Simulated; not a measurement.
Program: an electronic-structure code. Geometries: PBE0-D4/def2-TZVP. ΔE: electronic, gas phase. CBS: MP2 limit from def2 TZ/QZ plus the TZ coupled-cluster correction, frozen cores. This one scheme is used for every species. Functionals use def2-TZVPP.

Consider the formal exchange of groups at the Si–C bond: `C[SiH]1[CH2][AlH]1` + SiH₄ → `[SiH3][SiH]1[CH2][AlH]1` + CH₄.

| level | ΔE (kJ/mol) |
| --- | --- |
| PBE-D4 | -35.5 |
| BLYP | -24.2 |

Task: What does CCSD(T)/CBS give? (An estimate is asked.)

Result: The calculation gave: -24.4 kJ/mol. The listed levels differ from it by -11.1, 0.2 kJ/mol.

Largest T1 diagnostic among the species: 0.014.

From BLYP to BHLYP (50 % exact exchange), in def2-TZVPP and without D4, ΔE moves by +5.8 kJ/mol. The D4 term adds −3.5 kJ/mol with B3LYP and −2.0 kJ/mol with PBE0; it sums over pairs of atoms, weighted by their polarisabilities, and B3LYP, whose exchange is more repulsive, gets the larger term.

B3LYP here is the variant with VWN-RPA as its local correlation; programs differ in this.

CCSD(T)/CBS has its own doubt, a few kJ/mol and more with outer-core shells, so smaller differences from it don't rank the levels.

Wall times of runs on species here (5 to 11 atoms): PBE-D4/def2-TZVPP single point (4 runs), 0.3 to 3.9 s each; CCSD(T)/def2-TZVPP single point (4 runs), 0.55 s to 7.2 min each. They ran on 2 threads of AMD EPYC 7B13 or AMD EPYC 9B14 (where recorded). Some hosts were shared with other jobs. The program was a development build.
